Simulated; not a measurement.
Reactions of CH5BrGeO, SMILES `C[O][GeH2][Br]`.

Calculated with an electronic-structure code (gas phase, PBE0-D4/def2-TZVP geometries, no zero-point term in ΔE). CCSD(T)/CBS adds triple-zeta CCSD(T) − MP2 to the extrapolated MP2 energy (def2 sets, frozen cores). This one scheme is used for every species. Elements past krypton have def2 core potentials. For Br, Ge, I, Se outer-core shells are correlated without core-valence functions, which leaves a few kJ/mol of doubt a bond. Scalar relativity is left out up to krypton. Each species was taken in one conformer, which may not be the lowest.

Q: Order these by ΔE at CCSD(T)/CBS, lowest first. (An estimate is asked.)
A. `C[O][GeH2][Br]` + H–F → `[F][GeH2][Br]` + CH₃OH
B. `C[O][GeH2][Br]` + HI → `C[O][GeH2][I]` + HBr
C. `C[O][GeH2][Br]` + `CF` → `F[CH2][GeH2][Br]` + CH₃OH
D. `C[O][GeH2][Br]` → `[GeH][Br]` + CH₃OH
E. `C[O][GeH2][Br]` + HBr → `[Br][GeH2][Br]` + CH₃OH
F. `C[O][GeH2][Br]` + H₂Se → `C[O][GeH2][SeH]` + HBr

A: E (-0.54 eV), A (-0.28 eV), B (-0.03 eV), F (+0.13 eV), C (+0.52 eV), D (+1.41 eV).

Largest T1 diagnostic: 0.011, for `[GeH][Br]`.

Wall-clock times of runs on species here: PBE0-D4/def2-TZVP vibrational analysis (12 runs), 1.2 s to 6.6 min each. They ran on 2 to 4 threads of various AMD EPYC processors (where recorded). Some shared hosts; development build.
